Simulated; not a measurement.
C₂H₄ClFSi₂, SMILES F[SiH2]C#C[SiH2]Cl. Atoms are numbered in the order given.

```xyz
10

Si     2.7432     0.5731    -0.4325
F      3.7196    -0.7215    -0.4116
C      1.0234     0.0141    -0.1404
C     -0.1331    -0.3369     0.0532
Si    -1.8587    -0.8801     0.3442
Cl    -3.0920     0.7742     0.3309
H      2.8363     1.2100    -1.7700
H      3.1572     1.4913     0.6578
H     -2.2759    -1.7996    -0.7451
H     -1.9505    -1.5376     1.6729
```
Charge 0, spin multiplicity 1.

Geometry: PBE0-D3(BJ)/def2-SVP. The structure was generated by enumeration, and PubChem lists no compound with its InChIKey, so it may never have been made.

Two levels are set side by side: PBE-D3(BJ)/def2-SVP and PBE0-D3(BJ)/def2-SVP. Each level has its own optimised geometry; the coordinates shown are those of the second. Differences are taken from unrounded values.

```json
[
 {"quantity": "mean bond length (Å)", "PBE0-D3(BJ)": "1.612", "PBE-D3(BJ)": "1.624", "PBE-D3(BJ) minus PBE0-D3(BJ)": "0.011"},
 {"quantity": "bond Si1–F2 (Å)", "PBE0-D3(BJ)": "1.622", "PBE-D3(BJ)": "1.637", "PBE-D3(BJ) minus PBE0-D3(BJ)": "0.015"},
 {"quantity": "bond Si1–C3 (Å)", "PBE0-D3(BJ)": "1.832", "PBE-D3(BJ)": "1.836", "PBE-D3(BJ) minus PBE0-D3(BJ)": "0.005"},
 {"quantity": "bond C3–C4 (Å)", "PBE0-D3(BJ)": "1.224", "PBE-D3(BJ)": "1.237", "PBE-D3(BJ) minus PBE0-D3(BJ)": "0.013"},
 {"quantity": "bond C4–Si5 (Å)", "PBE0-D3(BJ)": "1.832", "PBE-D3(BJ)": "1.837", "PBE-D3(BJ) minus PBE0-D3(BJ)": "0.004"},
 {"quantity": "bond Si5–Cl6 (Å)", "PBE0-D3(BJ)": "2.063", "PBE-D3(BJ)": "2.078", "PBE-D3(BJ) minus PBE0-D3(BJ)": "0.015"},
 {"quantity": "bond Si1–H7 (Å)", "PBE0-D3(BJ)": "1.484", "PBE-D3(BJ)": "1.497", "PBE-D3(BJ) minus PBE0-D3(BJ)": "0.012"},
 {"quantity": "bond Si1–H8 (Å)", "PBE0-D3(BJ)": "1.484", "PBE-D3(BJ)": "1.497", "PBE-D3(BJ) minus PBE0-D3(BJ)": "0.012"},
 {"quantity": "bond Si5–H9 (Å)", "PBE0-D3(BJ)": "1.485", "PBE-D3(BJ)": "1.497", "PBE-D3(BJ) minus PBE0-D3(BJ)": "0.012"},
 {"quantity": "bond Si5–H10 (Å)", "PBE0-D3(BJ)": "1.485", "PBE-D3(BJ)": "1.497", "PBE-D3(BJ) minus PBE0-D3(BJ)": "0.012"}
]
```

GGA bonds tend to be longer and softer than those of functionals with exact exchange. Differences between two approximate levels are no errors against the true value.
